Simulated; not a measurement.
Geometry (Å), basis def2-TZVP:
```xyz
3

Al     0.00000     0.00000    -0.73119
O      0.00000     0.00000     0.95030
H      0.00000     0.00000     1.90312
```

Output of a run of the program:

```
Functional definition: PBE
integrals: 0.01 GiB planned
454 factors; their error is unknown
mean field: 0.13 GiB planned
mean field evaluation 1: about -8648.2808 eV, gradient 7.0e1 eV
mean field evaluation 2: about -8528.0059 eV, gradient 1.9e2 eV
mean field evaluation 4: about -8656.1849 eV, gradient 9.1e0 eV
mean field evaluation 8: about -8656.4286 eV, gradient 1.5e-1 eV
mean field evaluation 16: about -8656.4286 eV, gradient 3.9e-5 eV
mean field -8656.42858462 eV, -318.1178829469 hartree, gradient 3.9e-5 eV, S^2 0.000000; 0 other end points of the search recorded, 0 dependent functions left out
the calculation of the forces begins
reference -8656.42861279 eV, -318.1178839821 hartree; 11, 11 occupied and 63, 63 virtual orbitals, 454 factors
relax step   1: F+E_penalty+E_count = -8656.42858462 eV  Δ(F+E_penalty+E_count) = +0.000e0 eV  max|allowed force component| = 4.516e-1 eV/Å  Δτ_max = 0.0000 Å  (25 SCF iters, accepted)
these checks for a lower state are left out or cut short: starts, cluster_reference, orbital_swaps, neighbouring_geometries, increment
integrals: 0.01 GiB planned
454 factors; their error is unknown
mean field: 0.13 GiB planned
mean field -8656.43125502 eV, -318.1179810822 hartree, gradient 1.6e-5 eV, S^2 0.000000; 0 other end points of the search recorded, 0 dependent functions left out
the calculation of the forces begins
reference -8656.43128318 eV, -318.1179821169 hartree; 11, 11 occupied and 63, 63 virtual orbitals, 454 factors
relax step   2: F+E_penalty+E_count = -8656.43125502 eV  Δ(F+E_penalty+E_count) = -2.670e-3 eV  max|allowed force component| = 1.624e-1 eV/Å  Δτ_max = 0.0057 Å  (26 SCF iters, accepted)
these checks for a lower state are left out or cut short: starts, cluster_reference, orbital_swaps, neighbouring_geometries, increment
integrals: 0.01 GiB planned
454 factors; their error is unknown
mean field: 0.13 GiB planned
mean field evaluation 32: about -8656.4319 eV, gradient 1.6e-5 eV
mean field -8656.43186919 eV, -318.1180036523 hartree, gradient 1.6e-5 eV, S^2 0.000000; 0 other end points of the search recorded, 0 dependent functions left out
the calculation of the forces begins
reference -8656.43189738 eV, -318.1180046883 hartree; 11, 11 occupied and 63, 63 virtual orbitals, 454 factors
relax step   3: F+E_penalty+E_count = -8656.43186919 eV  Δ(F+E_penalty+E_count) = -6.142e-4 eV  max|allowed force component| = 1.802e-2 eV/Å  Δτ_max = 0.0046 Å  (28 SCF iters, accepted)
these checks for a lower state are left out or cut short: starts, cluster_reference, orbital_swaps, neighbouring_geometries, increment
integrals: 0.01 GiB planned
454 factors; their error is unknown
mean field: 0.13 GiB planned
mean field -8656.43187303 eV, -318.1180037935 hartree, gradient 2.7e-5 eV, S^2 0.000000; 0 other end points of the search recorded, 0 dependent functions left out
the calculation of the forces begins
reference -8656.43190122 eV, -318.1180048297 hartree; 11, 11 occupied and 63, 63 virtual orbitals, 454 factors
relax step   4: F+E_penalty+E_count = -8656.43187303 eV  Δ(F+E_penalty+E_count) = -3.843e-6 eV  max|allowed force component| = 2.808e-4 eV/Å  Δτ_max = 0.0003 Å  (17 SCF iters, accepted)
integrals: 0.01 GiB planned
454 factors; their error is unknown
mean field: 0.13 GiB planned
mean field -8656.43187303 eV, -318.1180037935 hartree, gradient 2.7e-5 eV, S^2 0.000000; 1 other end points of the search recorded, 0 dependent functions left out
the calculation of the forces begins
reference -8656.43190122 eV, -318.1180048297 hartree; 11, 11 occupied and 63, 63 virtual orbitals, 454 factors
Total energy: -8656.43190122 eV, -318.1180048297 hartree
Atom 0 at    -0.000000    -0.000000    -0.740959 Å, force    -0.000000    -0.000000    -0.000144 eV/Å
Atom 1 at     0.000000     0.000000     0.950899 Å, force     0.000000     0.000000     0.000281 eV/Å
Atom 2 at    -0.000000    -0.000000     1.912284 Å, force    -0.000000    -0.000000    -0.000137 eV/Å
Dipole moment:    -0.000000     0.000000     0.219291 e Å
```

Write an input that produces this run.

One answer among several that fit: 
Input:
```yaml
crystal:
  periodic: [false, false, false]
  atoms:
    - {symbol: Al, position_ang: [-0.00000000, -0.00000000, -0.73119133]}
    - {symbol: O, position_ang: [0.00000000, 0.00000000, 0.95029607]}
    - {symbol: H, position_ang: [0.00000000, 0.00000000, 1.90311872]}
basis:
  gaussian:
    orbitals: def2-TZVP
hamiltonian:
  xc: {name: PBE}
relax: {f_tol: 0.003, max_steps: 100}
```
